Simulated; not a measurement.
Charge is removed step by step from the 7s1/2 level of neutral copernicium, starting from [Rn] 5f14 6d10 7s2. Calculated with a radial shooting solver on a logarithmic mesh with Libxc functionals: Dirac Kohn-Sham, LDA (Slater exchange, Perdew-Wang correlation), spin-unpolarised, spherical densities, finite nucleus; Fermi nuclear charge, rms radius 6.07 fm (estimated from 0.836 A^(1/3) + 0.57 fm).

removed (e)  E - E(0) (eV)  eigenvalue (eV)  E minus straight line (eV)
0                    0.000           -9.593                       0.000
0.25                 2.652          -11.631                      -0.786
0.5                  5.820          -13.719                      -1.055
0.75                 9.515          -15.854                      -0.797
1                   13.750          -18.031                       0.000

Removing the whole electron costs 13.750 eV by Delta-SCF, against 9.593 eV from minus the eigenvalue at the starting occupation. Slater's transition state (half an electron removed) gives 13.719 eV. Integrating minus the eigenvalue over the occupation (Janak's theorem) gives 13.750 eV. The mean slope of the eigenvalue, de/dn, is 8.44 eV per electron.

Timing: 5 timed runs behind this needed 0.24 to 0.29 s of wall time each (median 0.26 s), on one thread (processor not recorded).
